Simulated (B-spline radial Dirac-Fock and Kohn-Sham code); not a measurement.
Magnetic form factor of the 5f shell of Lr³⁺

System: the Lr³⁺ ion, configuration [Rn] 5f12 6d2 (not the ground configuration).

Input of the calculation (task.json; shells as n, l, electrons):

```json
{"items": [{
  "Z": 103,
  "q": 3,
  "cfg": [[1, 0, 2], [2, 0, 2], [2, 1, 6], [3, 0, 2], [3, 1, 6], [3, 2, 10], [4, 0, 2], [4, 1, 6], [4, 2, 10], [4, 3, 14], [5, 0, 2], [5, 1, 6], [5, 2, 10], [5, 3, 12], [6, 0, 2], [6, 1, 6], [6, 2, 2]],
  "A": 266,
  "rrms": 5.9465,
  "do": ["scatter"],
  "s": [0.0, 0.07, 0.08, 0.1, 0.12, 0.15, 0.18, 0.21, 0.26, 0.31, 0.38, 0.46, 0.56, 0.67, 0.82, 0.99, 1.19, 1.45, 1.75, 2.12, 2.56, 3.1, 3.76],
  "pz": [0, 0.1, 0.15, 0.21, 0.32, 0.46, 0.68, 0.99, 1.5, 2.1, 3.1, 4.6, 6.7, 9.9, 14.0, 21.0, 31.0, 45.0, 67.0, 98.0, 140.0],
  "hv_scatter": [2000, 5000, 8047.8, 10000, 17479.3, 50000, 200000, 500000]
}]}
```

Command: `python xray_run.py task.json out`

Level of theory: relativistic Hartree-Fock (Dirac-Fock) wave functions, averaged over the configuration; a radial atomic solver. ⟨j_K⟩ is the integral of the 5f radial density with the spherical Bessel function j_K(4πsr), s = sin θ/λ.

| s (Å⁻¹) | ⟨j0⟩ | ⟨j2⟩ | ⟨j4⟩ | ⟨j6⟩ |
| --- | --- | --- | --- | --- |
| 0 | 1.0000 | 0.0000 | 0.0000 | 0.0000 |
| 0.07 | 0.9637 | 0.0144 | 0.0001 | 0.0000 |
| 0.08 | 0.9529 | 0.0186 | 0.0002 | 0.0000 |
| 0.1 | 0.9275 | 0.0285 | 0.0004 | 0.0000 |
| 0.12 | 0.8975 | 0.0400 | 0.0008 | 0.0000 |
| 0.15 | 0.8449 | 0.0596 | 0.0018 | 0.0000 |
| 0.18 | 0.7851 | 0.0812 | 0.0034 | 0.0001 |
| 0.21 | 0.7201 | 0.1035 | 0.0059 | 0.0003 |
| 0.26 | 0.6060 | 0.1399 | 0.0121 | 0.0008 |
| 0.31 | 0.4920 | 0.1717 | 0.0209 | 0.0018 |
| 0.38 | 0.3446 | 0.2039 | 0.0367 | 0.0046 |
| 0.46 | 0.2059 | 0.2202 | 0.0575 | 0.0101 |
| 0.56 | 0.0843 | 0.2127 | 0.0824 | 0.0200 |
| 0.67 | 0.0099 | 0.1803 | 0.1026 | 0.0334 |
| 0.82 | -0.0227 | 0.1208 | 0.1131 | 0.0514 |
| 0.99 | -0.0130 | 0.0601 | 0.1039 | 0.0657 |
| 1.19 | 0.0119 | 0.0154 | 0.0774 | 0.0707 |
| 1.45 | 0.0299 | -0.0043 | 0.0401 | 0.0613 |

Radial moments of the shell: ⟨r²⟩ = 1.025, ⟨r⁴⟩ = 1.943, ⟨r⁶⟩ = 6.481 in powers of bohr.
